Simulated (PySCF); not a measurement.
SMILES c1cc[c]cc1Cl, doublet (PBE0/def2-SVP optimised geometry):

```
11

Cl    -1.023    -2.424     0.000
C     -0.128    -0.940     0.000
C      1.273    -0.982     0.000
C      1.904     0.239     0.000
C      1.300     1.476     0.000
C     -0.101     1.476     0.000
C     -0.814     0.277     0.000
H      1.804    -1.936     0.000
H      1.868     2.410     0.000
H     -0.645     2.424     0.000
H     -1.904     0.276     0.000
```

Calculation: unrestricted PBE0/def2-TZVP (PySCF).

Problem. What are the frontier orbital energies (α orbitals alone; a β orbital can be the lowest empty one) and the dipole moment?

Solution. HOMO-2 -7.86 eV, HOMO-1 -7.43 eV, HOMO -7.30 eV, LUMO -0.78 eV, LUMO+1 -0.63 eV; dipole moment 1.40 D.

On the same geometry PySCF with unrestricted PBE/def2-TZVP gives HOMO-2 -6.83 eV, HOMO-1 -6.27 eV, HOMO -5.88 eV, LUMO -1.68 eV, LUMO+1 -1.53 eV; dipole moment 1.30 D.

Meta-Löwdin charges at PBE0/def2-TZVP: Cl1 -0.05, C2 0.02, C3 -0.15, C4 0.00, C5 -0.14, C6 -0.10, C7 -0.14, H8 0.15, H9 0.14, H10 0.13, H11 0.14.
